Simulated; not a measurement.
`CN(C)[SiH2]S` + `OCS` → `OCS[SiH2]S` + `CNC`  (ligand exchange at the Si–N bond)

Computed with an electronic-structure code on PBE0-D4/def2-TZVP structures; ΔE is electronic, products minus reactants. CBS: MP2 limit from def2 TZ/QZ plus the TZ coupled-cluster correction, frozen cores. DFT in def2-TZVPP. One conformer a species, not always the lowest.

Task: Is it downhill or uphill in electronic energy at CCSD(T)/CBS, and by how much? (An estimate is asked.)

Result: the program gave: Downhill: ΔE = -3.4 kcal/mol.

Task: What do these levels give: PBE-D4, B2PLYP, r2SCAN, MP2/def2-TZVPP, CCSD/def2-TZVPP, HF/def2-QZVPP? (Best estimate.)

Result: Computed: PBE-D4 -6.6, B2PLYP -3.0, r2SCAN -5.3, MP2/def2-TZVPP -2.9, CCSD/def2-TZVPP -1.8, HF/def2-QZVPP -0.1 kcal/mol.

Largest T1 diagnostic among the species: 0.012.

From PBE to PBE0 (25 % exact exchange), in def2-TZVPP and without D4, ΔE moves by +1.0 kcal/mol. In def2-TZVPP, CCSD(T) changes the Hartree–Fock value by −2.1 kcal/mol (the triples alone add −0.8 kcal/mol) and MP2 changes it by −2.5 kcal/mol.

Wall-clock times of runs on species here (7 to 14 atoms): PBE-D4/def2-TZVPP single point (4 runs), 1.1 to 3.2 s each; CCSD(T)/def2-TZVPP single point (4 runs), 12 s to 14 min each. They ran on 2 to 4 threads of Arm Neoverse V2 or Intel Xeon Platinum 8488C (where recorded). Some hosts were shared with other jobs. The program was a development build.
